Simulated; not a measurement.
Relaxation of H6O2Si3 (drawn as O[Si](O)([SiH])[SiH3]). Method: PBE0-D3(BJ)/def2-TZVP, restricted as run.

Input:
```yaml
crystal:
  periodic: [false, false, false]
  atoms:
    - { symbol: O, position_ang: [-1.6332, -0.8693, 0.7442] }
    - { symbol: Si, position_ang: [-1.4472, 1.1047, -1.8128] }
    - { symbol: O, position_ang: [0.0967, -1.6945, -1.3073] }
    - { symbol: Si, position_ang: [1.2229, 0.6625, 0.6166] }
    - { symbol: Si, position_ang: [-0.482, -0.3456, -0.4168] }
    - { symbol: H, position_ang: [-1.1342, -1.491, 1.3316] }
    - { symbol: H, position_ang: [-1.9244, 2.2666, -1.0486] }
    - { symbol: H, position_ang: [0.5202, -2.2806, -0.6307] }
    - { symbol: H, position_ang: [0.7187, 1.8214, 1.3679] }
    - { symbol: H, position_ang: [2.2012, 1.1122, -0.3846] }
    - { symbol: H, position_ang: [1.8614, -0.2863, 1.5406] }
basis:
  gaussian: { orbitals: def2-TZVP }
hamiltonian:
  xc: pbe0
  dispersion: d3bj
magnetization:
  spin_polarized: false
relax:
  f_tol: 0.004
  max_steps: 150
  escape_saddle: false
```

Output:

```
[...]
1370 factors; their error is unknown
mean field: 1.31 GiB planned
mean field -27813.26392869 eV, -1022.1185968720 hartree, gradient 1.3e-5 eV, S^2 0.000000; 0 other end points of the search recorded, 0 dependent functions left out
the calculation of the forces begins
reference -27813.26396438 eV, -1022.1185981835 hartree; 32, 32 occupied and 177, 177 virtual orbitals, 1370 factors
relax step  22: F+E_penalty+E_count = -27813.53411422 eV  Δ(F+E_penalty+E_count) = -1.881e-4 eV  max|allowed force component| = 4.429e-2 eV/Å  Δτ_max = 0.0266 Å  (34 SCF iters, accepted)
these checks for a lower state are left out or cut short: starts, cluster_reference, orbital_swaps, neighbouring_geometries, increment
integrals: 0.15 GiB planned
1370 factors; their error is unknown
mean field: 1.31 GiB planned
mean field -27813.26422996 eV, -1022.1186079432 hartree, gradient 1.3e-5 eV, S^2 0.000000; 0 other end points of the search recorded, 0 dependent functions left out
the calculation of the forces begins
reference -27813.26426565 eV, -1022.1186092549 hartree; 32, 32 occupied and 177, 177 virtual orbitals, 1370 factors
relax step  23: F+E_penalty+E_count = -27813.53428882 eV  Δ(F+E_penalty+E_count) = -1.746e-4 eV  max|allowed force component| = 1.708e-2 eV/Å  Δτ_max = 0.0085 Å  (35 SCF iters, accepted)
these checks for a lower state are left out or cut short: starts, cluster_reference, orbital_swaps, neighbouring_geometries, increment
integrals: 0.15 GiB planned
1370 factors; their error is unknown
mean field: 1.31 GiB planned
mean field -27813.26418758 eV, -1022.1186063861 hartree, gradient 1.3e-5 eV, S^2 0.000000; 0 other end points of the search recorded, 0 dependent functions left out
the calculation of the forces begins
reference -27813.26422326 eV, -1022.1186076973 hartree; 32, 32 occupied and 177, 177 virtual orbitals, 1370 factors
relax step  24: F+E_penalty+E_count = -27813.53434446 eV  Δ(F+E_penalty+E_count) = -5.565e-5 eV  max|allowed force component| = 2.438e-2 eV/Å  Δτ_max = 0.0185 Å  (35 SCF iters, accepted)
these checks for a lower state are left out or cut short: starts, cluster_reference, orbital_swaps, neighbouring_geometries, increment
integrals: 0.15 GiB planned
1370 factors; their error is unknown
mean field: 1.31 GiB planned
mean field -27813.26428520 eV, -1022.1186099735 hartree, gradient 1.3e-5 eV, S^2 0.000000; 0 other end points of the search recorded, 0 dependent functions left out
the calculation of the forces begins
reference -27813.26432088 eV, -1022.1186112847 hartree; 32, 32 occupied and 177, 177 virtual orbitals, 1370 factors
relax step  25: F+E_penalty+E_count = -27813.53440067 eV  Δ(F+E_penalty+E_count) = -5.621e-5 eV  max|allowed force component| = 1.473e-2 eV/Å  Δτ_max = 0.0087 Å  (36 SCF iters, accepted)
these checks for a lower state are left out or cut short: starts, cluster_reference, orbital_swaps, neighbouring_geometries, increment
integrals: 0.15 GiB planned
1370 factors; their error is unknown
mean field: 1.30 GiB planned
mean field evaluation 192: about -27813.1576 eV, gradient 6.4e-1 eV
mean field -27813.26439268 eV, -1022.1186139233 hartree, gradient 1.3e-5 eV, S^2 0.000000; 0 other end points of the search recorded, 0 dependent functions left out
the calculation of the forces begins
reference -27813.26442837 eV, -1022.1186152350 hartree; 32, 32 occupied and 177, 177 virtual orbitals, 1370 factors
relax step  26: F+E_penalty+E_count = -27813.53444178 eV  Δ(F+E_penalty+E_count) = -4.111e-5 eV  max|allowed force component| = 2.055e-2 eV/Å  Δτ_max = 0.0103 Å  (36 SCF iters, accepted)
these checks for a lower state are left out or cut short: starts, cluster_reference, orbital_swaps, neighbouring_geometries, increment
integrals: 0.15 GiB planned
1370 factors; their error is unknown
mean field: 1.31 GiB planned
mean field -27813.26445601 eV, -1022.1186162505 hartree, gradient 1.3e-5 eV, S^2 0.000000; 0 other end points of the search recorded, 0 dependent functions left out
the calculation of the forces begins
reference -27813.26449170 eV, -1022.1186175623 hartree; 32, 32 occupied and 177, 177 virtual orbitals, 1370 factors
relax step  27: F+E_penalty+E_count = -27813.53444703 eV  Δ(F+E_penalty+E_count) = -5.248e-6 eV  max|allowed force component| = 7.298e-3 eV/Å  Δτ_max = 0.0069 Å  (35 SCF iters, accepted)
these checks for a lower state are left out or cut short: starts, cluster_reference, orbital_swaps, neighbouring_geometries, increment
integrals: 0.15 GiB planned
1370 factors; their error is unknown
mean field: 1.31 GiB planned
mean field -27813.26448321 eV, -1022.1186172501 hartree, gradient 8.8e-6 eV, S^2 0.000000; 0 other end points of the search recorded, 0 dependent functions left out
the calculation of the forces begins
reference -27813.26451891 eV, -1022.1186185621 hartree; 32, 32 occupied and 177, 177 virtual orbitals, 1370 factors
relax step  28: F+E_penalty+E_count = -27813.53445834 eV  Δ(F+E_penalty+E_count) = -1.131e-5 eV  max|allowed force component| = 4.904e-3 eV/Å  Δτ_max = 0.0015 Å  (27 SCF iters, accepted)
these checks for a lower state are left out or cut short: starts, cluster_reference, orbital_swaps, neighbouring_geometries, increment
integrals: 0.15 GiB planned
1370 factors; their error is unknown
mean field: 1.31 GiB planned
mean field -27813.26441101 eV, -1022.1186145968 hartree, gradient 1.3e-5 eV, S^2 0.000000; 0 other end points of the search recorded, 0 dependent functions left out
the calculation of the forces begins
reference -27813.26444670 eV, -1022.1186159086 hartree; 32, 32 occupied and 177, 177 virtual orbitals, 1370 factors
relax step  29: F+E_penalty+E_count = -27813.53444802 eV  Δ(F+E_penalty+E_count) = +1.033e-5 eV  max|allowed force component| = 1.389e-2 eV/Å  Δτ_max = 0.0059 Å  (34 SCF iters, rejected (line search))
these checks for a lower state are left out or cut short: starts, cluster_reference, orbital_swaps, neighbouring_geometries, increment
integrals: 0.15 GiB planned
1370 factors; their error is unknown
mean field: 1.31 GiB planned
mean field evaluation 224: about -27813.2645 eV, gradient 1.5e-5 eV
mean field -27813.26446718 eV, -1022.1186166610 hartree, gradient 1.5e-5 eV, S^2 0.000000; 0 other end points of the search recorded, 0 dependent functions left out
the calculation of the forces begins
reference -27813.26450288 eV, -1022.1186179730 hartree; 32, 32 occupied and 177, 177 virtual orbitals, 1370 factors
relax step  30: F+E_penalty+E_count = -27813.53446617 eV  Δ(F+E_penalty+E_count) = -7.826e-6 eV  max|allowed force component| = 4.401e-3 eV/Å  Δτ_max = 0.0029 Å  (27 SCF iters, accepted)
these checks for a lower state are left out or cut short: starts, cluster_reference, orbital_swaps, neighbouring_geometries, increment
integrals: 0.15 GiB planned
1370 factors; their error is unknown
mean field: 1.30 GiB planned
mean field -27813.26444885 eV, -1022.1186159876 hartree, gradient 1.3e-5 eV, S^2 0.000000; 0 other end points of the search recorded, 0 dependent functions left out
the calculation of the forces begins
reference -27813.26448455 eV, -1022.1186172996 hartree; 32, 32 occupied and 177, 177 virtual orbitals, 1370 factors
relax step  31: F+E_penalty+E_count = -27813.53447113 eV  Δ(F+E_penalty+E_count) = -4.963e-6 eV  max|allowed force component| = 1.573e-3 eV/Å  Δτ_max = 0.0047 Å  (35 SCF iters, accepted)
integrals: 0.15 GiB planned
1370 factors; their error is unknown
mean field: 1.30 GiB planned
mean field -27813.26444885 eV, -1022.1186159876 hartree, gradient 6.3e-5 eV, S^2 0.000000; 1 other end points of the search recorded, 0 dependent functions left out
the calculation of the forces begins
reference -27813.26448455 eV, -1022.1186172996 hartree; 32, 32 occupied and 177, 177 virtual orbitals, 1370 factors
Total energy: -27813.53450683 eV, -1022.1285404353 hartree
Atom 0 at    -1.688183    -0.887685     0.633023 Å, force    -0.001487     0.000779    -0.000662 eV/Å
Atom 1 at    -1.894215     0.860653    -1.906216 Å, force    -0.000023    -0.000814    -0.000372 eV/Å
Atom 2 at     0.094347    -1.698329    -1.309448 Å, force    -0.000123     0.000340    -0.001573 eV/Å
Atom 3 at     1.249166     0.633251     0.688582 Å, force    -0.000388    -0.000463    -0.000195 eV/Å
Atom 4 at    -0.518905    -0.423335    -0.454331 Å, force     0.000505    -0.000573     0.000877 eV/Å
Atom 5 at    -1.455639    -0.985733     1.557275 Å, force     0.000597     0.000020     0.000264 eV/Å
Atom 6 at    -1.502031     2.124679    -1.140972 Å, force     0.000171     0.000058     0.000505 eV/Å
Atom 7 at     0.760606    -2.248604    -0.893795 Å, force    -0.000108    -0.000242     0.000726 eV/Å
Atom 8 at     0.728249     1.624095     1.671021 Å, force     0.000348     0.000214     0.000153 eV/Å
Atom 9 at     2.127936     1.346508    -0.278865 Å, force    -0.000108     0.000370     0.000382 eV/Å
Atom 10 at     2.098768    -0.345400     1.433827 Å, force     0.000616     0.000312    -0.000104 eV/Å
Dipole moment:     0.263447    -0.101483     0.343406 e Å
```

Vibrations at the relaxed geometry, end of the output:

```
Atom 3 at     1.249166     0.633251     0.688582 Å, force    -0.000371    -0.000507    -0.000218 eV/Å
Atom 4 at    -0.518905    -0.423335    -0.454331 Å, force     0.000740    -0.000826     0.000654 eV/Å
Atom 5 at    -1.455639    -0.985733     1.557275 Å, force     0.000569     0.000022     0.000260 eV/Å
Atom 6 at    -1.502031     2.124679    -1.140972 Å, force     0.000162     0.000055     0.000499 eV/Å
Atom 7 at     0.760606    -2.248604    -0.893795 Å, force    -0.000121    -0.000195     0.000772 eV/Å
Atom 8 at     0.728249     1.624095     1.671021 Å, force     0.000351     0.000241     0.000188 eV/Å
Atom 9 at     2.127936     1.346508    -0.278865 Å, force    -0.000092     0.000413     0.000382 eV/Å
Atom 10 at     2.098768    -0.345400     1.433827 Å, force     0.000580     0.000308    -0.000115 eV/Å
Dipole moment:     0.263442    -0.101486     0.343407 e Å
Vibrations: 59.45 71.42 91.46 120.63 142.70 200.84 218.16 264.87 314.60 379.02 443.56 495.95 529.86 654.39 781.50 794.73 864.26 882.07 908.78 936.11 938.82 2031.24 2179.91 2211.20 2218.66 3903.85 3914.26 cm⁻¹, zero-point energy 1.646032 eV
```

Outcome: the intended bonds are there; minimum. Another start of this set ends 92.8 kcal/mol lower at this level (O1[SiH2]O[SiH2][SiH2]1; C2v). Bonds are judged by distance (1.2 times the sum of covalent radii, 1.32 for bridging hydrogen, 1.5 where pieces are held stiffly; atoms across a flat four-ring of two O, N, S or halogen bridges, and doubly bridged s-block atoms, are not joined).
